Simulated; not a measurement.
Reactions of `C[SiH2]S[SiH3]`.

Calculated with an electronic-structure code (gas phase, PBE0-D4/def2-TZVP geometries, no zero-point term in ΔE). CCSD(T)/CBS adds triple-zeta CCSD(T) − MP2 to the extrapolated MP2 energy (def2 sets, frozen cores). This one scheme is used for every species, atoms too. Open shells (•) are unrestricted, without spin–orbit coupling. Spin–orbit coupling would lower the free atoms: a little for C, S, Si. Elements past krypton have def2 core potentials. For Te outer-core shells are correlated without core-valence functions, so the limit isn't a true one: a few kJ/mol of doubt a bond, and 10 to 20 or more in all where bonds break to atoms. One conformer a species, not always the lowest.

Question: Order these by ΔE at CCSD(T)/CBS, lowest first. (Best estimate.)
A. `C[SiH2]S[SiH3]` + `OB(O)[TeH]` → `C[SiH2][Te]B(O)O` + `[SiH3]S`
B. `C[SiH2]S[SiH3]` + `C#CNCN` → `C#C[SiH2]S[SiH3]` + `CNCN`
C. `C[SiH2]S[SiH3]` → `C[SiH2][S]`• + `[SiH3]`•
D. `C[SiH2]S[SiH3]` → C• + 8 H• + S• + 2 Si•
E. `C[SiH2]S[SiH3]` + NH₃ → `N[SiH2]S[SiH3]` + CH₄
F. `C[SiH2]S[SiH3]` + `BO` → `BO[SiH2]S[SiH3]` + CH₄
G. `C[SiH2]S[SiH3]` + `BNC` → `BN(C)[SiH2]C` + `[SiH3]S`
H. `C[SiH2]S[SiH3]` + `[SiH3]Cl` → `C[SiH2][SiH2]Cl` + `[SiH3]S`

Answer: F (-94.0 kJ/mol), E (-55.9 kJ/mol), B (-14.0 kJ/mol), A (-4.6 kJ/mol), G (+27.7 kJ/mol), H (+69.0 kJ/mol), C (+386.2 kJ/mol), D (+3929.3 kJ/mol).

Largest T1 diagnostic: 0.015, for `[SiH3]`•.

Wall times of runs on species here (4 to 15 atoms): PBE0-D4/def2-TZVP relaxation (18 runs), 0.85 s to 1.7 min each on 2 to 4 threads, plus one NVIDIA H100 GPU for one of the runs; PBE0-D4/def2-TZVP vibrational analysis (13 runs), 1.7 s to 7.8 min each on 2 to 4 threads. They ran on various AMD EPYC and Arm Neoverse processors (where recorded). Some hosts and some GPUs were shared with other jobs. The program was a development build.
